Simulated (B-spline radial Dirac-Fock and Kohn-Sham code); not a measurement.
## X-ray scattering factor of No⁴⁹⁺

System: the No⁴⁹⁺ ion, 1s2 2s2 2p6 3s2 3p6 3d10 4s2 4p6 4d10 4f7.

The run's input, task.json:

```json
{"items": [{
  "Z": 102,
  "q": 49,
  "cfg": [[1, 0, 2], [2, 0, 2], [2, 1, 6], [3, 0, 2], [3, 1, 6], [3, 2, 10], [4, 0, 2], [4, 1, 6], [4, 2, 10], [4, 3, 7]],
  "A": 259,
  "rrms": 5.8989,
  "do": ["scatter"],
  "s": [0.0, 0.05, 0.06, 0.07, 0.09, 0.11, 0.14, 0.17, 0.21, 0.26, 0.32, 0.39, 0.48, 0.59, 0.72, 0.89, 1.09, 1.34, 1.65, 2.02, 2.49, 3.06, 3.76],
  "pz": [0, 0.1, 0.2, 0.3, 0.4, 0.5, 0.6, 0.8, 1.0, 1.2, 1.4, 1.6, 1.8, 2.0, 2.5, 3.0, 4.0, 5.0, 7.0, 10.0, 15.0, 20.0, 30.0, 40.0, 60.0, 100.0],
  "hv_scatter": [1000, 10000, 17479.3, 20000, 50000, 100000, 200000, 500000]
}]}
```

Command: `python xray_run.py task.json out`

Level of theory: configuration-average Dirac-Fock orbitals; an atomic code on a B-spline grid. f₀ is the Fourier transform of the spherical electron density, S the Waller-Hartree incoherent function, and s = sin θ/λ.

```
s (Å⁻¹)      f₀       S
      0  53.000   0.000
   0.05  52.953   0.034
   0.06  52.933   0.049
   0.07  52.909   0.067
   0.09  52.850   0.111
   0.11  52.775   0.165
   0.14  52.637   0.267
   0.17  52.466   0.393
   0.21  52.188   0.596
   0.26  51.763   0.906
   0.32  51.143   1.356
   0.39  50.277   1.978
   0.48  48.956   2.916
   0.59  47.066   4.234
   0.72  44.526   5.967
   0.89  40.874   8.385
   1.09  36.404  11.264
   1.34  31.040  14.685
   1.65  25.358  18.499
   2.02  20.387  22.479
   2.49  16.511  26.849
   3.06  13.824  31.235
   3.76  11.412  35.322
```

f₀ starts at the number of electrons, 53, and has fallen to half at s ≈ 1.59 Å⁻¹. The sum of ⟨r²⟩ over the electrons is 2.526 bohr².

Values without a named source are computed, but for edge energies of neutral atoms, which are taken from tables.
